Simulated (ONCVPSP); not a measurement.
## An odd input for ONCVPSP 4.0.1 (Pb (Z = 82))

Command:

```bash
oncvpsp.x < Pb.dat > Pb.out
```

Input:

```
# ATOM AND REFERENCE CONFIGURATION
# atsym  z   nc   nv     iexc    psfile
  Pb 82.00   10    5  -001012      upf
#
#   n    l    f
    1    0    2.00
    2    0    2.00
    2    1    6.00
    3    0    2.00
    3    1    6.00
    3    2   10.00
    4    0    2.00
    4    1    6.00
    4    2   10.00
    4    3   14.00
    5    0    2.00
    5    1    6.00
    5    2   10.00
    6    0    2.00
    6    1    1.75
#
# PSEUDOPOTENTIAL AND OPTIMIZATION
# lmax
    2
#
#   l,   rc,      ep,       ncon, nbas, qcut
    0    1.65    0.00    4    8    7.50
    1    1.80    0.00    4    8    6.80
    2    1.15    0.00    3    6    9.50
#
# LOCAL POTENTIAL
# lloc, lpopt,  rc(5),   dvloc0
    4    5    0.85    0.00
#
# VANDERBILT-KLEINMAN-BYLANDER PROJECTORs
# l, nproj, debl
    0    2    2.00
    1    2    3.20
    2    1    0.80
#
# MODEL CORE CHARGE
# icmod, fcfact, rcfact
    0    0.00    0.00
#
# LOG DERIVATIVE ANALYSIS
# epsh1, epsh2, depsh
    5.00   -7.00    0.04
#
# OUTPUT GRID
# rlmax, drl
    6.00    0.01
#
# TEST CONFIGURATIONS
# ncnf
    4
# nvcnf
#   n    l    f
    5
    5    0    2.00
    5    1    6.00
    5    2   10.00
    6    0    2.00
    6    1    2.00
#
    5
    5    0    2.00
    5    1    6.00
    5    2   10.00
    6    0    2.00
    6    1    1.00
#
    5
    5    0    2.00
    5    1    6.00
    5    2   10.00
    6    0    2.00
    6    1    0.00
#
    5
    5    0    1.00
    5    1    6.00
    5    2   10.00
    6    0    2.00
    6    1    2.00
#
```

This is an input that runs to its end, with one change: epsh1 and epsh2 swapped. The unchanged file is no sound one. Note: ghosts flagged at negative energy: s at -79.1 eV; GHOST(+) flagged for p at 176.8 eV. A true bound ghost makes a file unfit for plane-wave use.

Question: How does the run end?

Answer: The program refuses the input: "test_data: must have epsh2 > epsh1".

```
ONCVPSP  (Optimized Norm-Conservinng Vanderbilt PSeudopotential)
scalar-relativistic version 4.0.1

test_data: must have epsh2 > epsh1
ERROR: test_data found   1 ERROR; stopping
```
